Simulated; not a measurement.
Reactions of `C=CN([SiH2]Cl)[SiH2]Cl`.

Computed with an electronic-structure code on PBE0-D4/def2-TZVP structures; ΔE is electronic, products minus reactants. CCSD(T)/CBS adds triple-zeta CCSD(T) − MP2 to the extrapolated MP2 energy (def2 sets, frozen cores). This one scheme is used for every species. Double bonds are as drawn, so ΔE can hold a change between cis and trans. Functionals use def2-TZVPP. B3LYP here is the variant with VWN-RPA as its local correlation; programs differ in this. For Ge outer-core shells are correlated without core-valence functions, which leaves a few kJ/mol of doubt a bond. Scalar relativity is left out up to krypton. Each species was taken in one conformer, which may not be the lowest. Close contacts that the SMILES don't draw, and that count in the energies: Cl···Al 2.53 Å in `[AlH2][SiH2][SiH2]Cl`.

| reaction | B3LYP-D4 (eV) | B2PLYP (eV) | ωB97X-V (eV) | r2SCAN-D4 (eV) |
| --- | --- | --- | --- | --- |
| `C=CN([SiH2]Cl)[SiH2]Cl` + `[NH2][GeH3]` → `[NH2][GeH2][SiH2]Cl` + `C=CN[SiH2]Cl` | 0.46 | 0.45 | 0.47 | 0.43 |
| `C=CN([SiH2]Cl)[SiH2]Cl` + `N[SiH2][SiH3]` → `[SiH3][SiH2]N[SiH2]Cl` + `C=CN[SiH2]Cl` | -0.20 | -0.21 | -0.20 | -0.22 |
| `C=CN([SiH2]Cl)[SiH2]Cl` + `C[SiH2]N` → `C[SiH2]N[SiH2]Cl` + `C=CN[SiH2]Cl` | -0.23 | -0.26 | -0.23 | -0.24 |
| `C=CN([SiH2]Cl)[SiH2]Cl` + `[AlH2][SiH3]` → `[AlH2][SiH2][SiH2]Cl` + `C=CN[SiH2]Cl` | 0.26 | 0.27 | 0.23 | 0.13 |
| `C=CN([SiH2]Cl)[SiH2]Cl` + `F[SiH](F)S` → `F[SiH](F)S[SiH2]Cl` + `C=CN[SiH2]Cl` | -0.10 | -0.11 | -0.10 | -0.16 |
| `C=CN([SiH2]Cl)[SiH2]Cl` + `[SiH3]/C=C/[SiH3]` → `[SiH3]/C=C\[SiH2]Cl` + `C=CN([SiH3])[SiH2]Cl` | 0.25 | 0.28 | 0.24 | 0.26 |

(1) Give the CCSD(T)/CBS values in the same order. (An estimate is asked.)

Largest T1 diagnostic: 0.012, for `[AlH2][SiH3]`.

## Answers

(1) The program gave: 0.52, -0.17, -0.19, 0.27, -0.06, 0.25 eV.

Wall times of runs on species here (6 to 14 atoms): PBE0-D4/def2-TZVPP single point (15 runs), 1.4 to 8 s each on 2 to 4 threads, plus one NVIDIA H100 GPU for 2 of the runs; PBE0-D4/def2-TZVP vibrational analysis (11 runs), 38 s to 6.3 min each on 2 to 4 threads, plus one NVIDIA H100 GPU for 2 of the runs. They ran on various AMD EPYC and Arm Neoverse processors (where recorded). Some hosts and some GPUs were shared with other jobs. The program was a development build.
